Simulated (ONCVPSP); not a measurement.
Al (Z = 13): ONCV pseudisation with PBEsol, scalar-relativistic reference atom.

The input file (ONCVPSP 4.0.1):

```
# ATOM AND REFERENCE CONFIGURATION
# atsym  z   nc   nv     iexc    psfile
  Al 13.00    3    2  -116133      upf
#
#   n    l    f
    1    0    2.00
    2    0    2.00
    2    1    6.00
    3    0    1.00
    3    1    2.00
#
# PSEUDOPOTENTIAL AND OPTIMIZATION
# lmax
    1
#
#   l,   rc,      ep,       ncon, nbas, qcut
    0    1.50    0.00    4    8    4.10
    1    2.85    0.00    3    7    2.70
#
# LOCAL POTENTIAL
# lloc, lpopt,  rc(5),   dvloc0
    4    3    1.45    0.00
#
# VANDERBILT-KLEINMAN-BYLANDER PROJECTORs
# l, nproj, debl
    0    2    3.30
    1    2    1.20
#
# MODEL CORE CHARGE
# icmod, fcfact, rcfact
    3    2.50    1.30
#
# LOG DERIVATIVE ANALYSIS
# epsh1, epsh2, depsh
   -2.00    5.00    0.02
#
# OUTPUT GRID
# rlmax, drl
    6.00    0.01
#
# TEST CONFIGURATIONS
# ncnf
    4
# nvcnf
#   n    l    f
    2
    3    0    2.00
    3    1    1.00
#
    2
    3    0    2.00
    3    1    0.00
#
    2
    3    0    1.00
    3    1    0.00
#
    2
    3    0    2.00
    3    1    0.50
#
```

Command:

```bash
oncvpsp.x < Al.dat > Al.out
```

Resulting log (shortened: citation, most of the input echo, consistency checks and plot data are left out):

```
ONCVPSP  (Optimized Norm-Conservinng Vanderbilt PSeudopotential)
scalar-relativistic version 4.0.1

#   n    l    f        energy (Ha)
    1    0    2.00    -5.5480694E+01
    2    0    2.00    -4.0304440E+00
    2    1    6.00    -2.6221682E+00
    3    0    1.00    -3.1350631E-01
    3    1    2.00    -1.2214387E-01

Reference configufation results
  iterations    25
  all-electron total energy (Ha)   -2.42007998D+02

Begin loop to  construct optimized pseudo wave functions
and semi-local pseudopoentials for all angular momenta

   Wellstate for l =  0  n =  5
     eigenvalue =   2.9865
     asymptotic potential =   3.4865
     half-point radius =  3.2162

Calculating optimized projector #   1

 for l=   0

    Fraction of norm inside rc  0.129709
    Optimizing pswf for qcut=   4.11 a_B^-1,  ecut=   8.46 Ha

optimize: ERROR ps0norm > uunorm, code will stop
```

The run stopped because the continuity conditions at rc already need more norm inside rc than the all-electron wave has, so norm conservation cannot be met.

The run took about 0.24 s on one core of a shared server CPU.
